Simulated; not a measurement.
Values are calculated unless marked as measured or tabulated.
All-electron atom: Hs3+ in [Rn] 5f14 6d4 7s1.

Code: a radial shooting solver on a logarithmic mesh with Libxc functionals. Model: scalar-relativistic Kohn-Sham, PBEsol, spin-polarised, spherical densities, finite nucleus; open shells are filled with parallel spins first (spin-orbit coupling, left out, can overturn this in heavy ions); Fermi nuclear charge, rms radius 5.97 fm (estimated from 0.836 A^(1/3) + 0.57 fm).

Energy parts (eV):
total: -1156856.08
kinetic: 1485533.30
electron-nucleus: -3039279.80
Hartree: 413927.50
exchange-correlation: -17037.09

Orbitals (lengths in bohr, moments of r in powers of bohr; <r^-3> diverges for s and p1/2):
orbital  occ.  eigenvalue (eV)      <r^2>  <r^-3>
1s up       1        -174102.9  0.0001599       -
1s down     1        -174102.9  0.0001599       -
2s up       1        -34838.39   0.002336       -
2s down     1        -34838.25   0.002335       -
2p up       3        -26856.77   0.002341   97400
2p down     3        -26856.64   0.002341   97400
3s up       1        -9258.731    0.01512       -
3s down     1        -9258.673    0.01512       -
3p up       3        -7116.668    0.01764   25220
3p down     3        -7116.610    0.01764   25220
3d up       5        -5710.861    0.01498    2337
3d down     5        -5710.765    0.01498    2337
4s up       1        -2606.122    0.06775       -
4s down     1        -2606.005    0.06775       -
4p up       3        -1911.734    0.08401    7197
4p down     3        -1911.623    0.08401    7197
4d up       5        -1376.349    0.09058   625.4
4d down     5        -1376.219    0.09058   625.4
4f up       7        -863.8434    0.08289   146.4
4f down     7        -863.7207    0.08288   146.4
5s up       1        -669.8686     0.2655       -
5s down     1        -669.6045     0.2656       -
5p up       3        -441.2549     0.3520    1994
5p down     3        -441.0165     0.3520    1993
5d up       5        -250.1095     0.4599   150.2
5d down     5        -249.8558     0.4593   150.2
5f up       7         -75.0136     0.7559   23.35
5f down     7         -74.4231     0.7425   23.59
6s up       1        -136.9978      1.172       -
6s down     1        -135.8042      1.157       -
6p up       3         -79.4902      1.846   356.9
6p down     3         -77.1752      1.803   370.2
6d up       4         -35.4240      3.676   15.78
6d down     0         -31.9128      3.658   16.49
6f up       0         -11.2922      16.38  0.5734
7s up       1         -34.6963      6.102       -
7s down     0         -31.1194      6.298       -
7p up       0         -22.6596      10.24   60.49

The highest occupied level is 7s up at -34.696 eV. Summed over all electrons, <r^2> = 54.82 bohr^2, which gives a Langevin (diamagnetic) susceptibility term of -43.4 x 10^-6 cm^3/mol. The electron density at the nucleus is 2.816e+07 e/bohr^3 (large components only). For comparison, the ionisation energy in NIST's Atomic Spectra Database is 37.7 eV (semi-empirical). In exact Kohn-Sham theory the highest level is minus the ionisation energy, but local and semilocal functionals leave it too shallow, through self-interaction and a potential that decays too fast; potentials with the right tail come closer. Spin moment in Bohr magnetons: 5. The density falls to 0.001 e/bohr^3 at r = 3.73 bohr. The spin density at the nucleus is 1392 e/bohr^3 (1s 4, 2s -7, 3s 3, 4s 4, 5s 1, 6s -150, 7s 1537).

Run time: the calculation behind this took 0.49 s of wall time on one thread (processor not recorded).
